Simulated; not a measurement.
Polarisability of the meitnerium ion Mt4+, [Rn] 5f14 6d5, at imaginary frequency. Calculated with a radial shooting solver on a logarithmic mesh with Libxc functionals: scalar-relativistic Kohn-Sham, PBE, spin-polarised, spherical densities, finite nucleus; open shells are filled with parallel spins first (spin-orbit coupling, left out, can overturn this in heavy ions); Fermi nuclear charge, rms radius 6.02 fm (estimated from 0.836 A^(1/3) + 0.57 fm). Response by self-consistent Sternheimer equations with the Hartree and adiabatic LDA kernel, the relativistic mass of each level held fixed and spin-orbit coupling left out.

w (hartree),alpha1(iw) (bohr^3)
0.00266,7.079
0.0143,7.077
0.0360,7.068
0.0697,7.039
0.118,6.967
0.186,6.814
0.280,6.523
0.413,6.030
0.605,5.297
0.892,4.342
1.35,3.247
2.12,2.143
3.59,1.191
6.94,0.5038
17.5,0.1209

Static values: alpha1 = 7.079 bohr^3 (1.049 angstrom^3; uncoupled 11.23). C6 = 47.77, triple-dipole C9 = 228.6 atomic units. One-pole (London) frequency 4 C6 / (3 alpha1^2) = 1.271 hartree, against 1.754 for minus the highest occupied eigenvalue.

Time and hardware: the run behind this took 4 s (wall time) on one thread (processor not recorded).
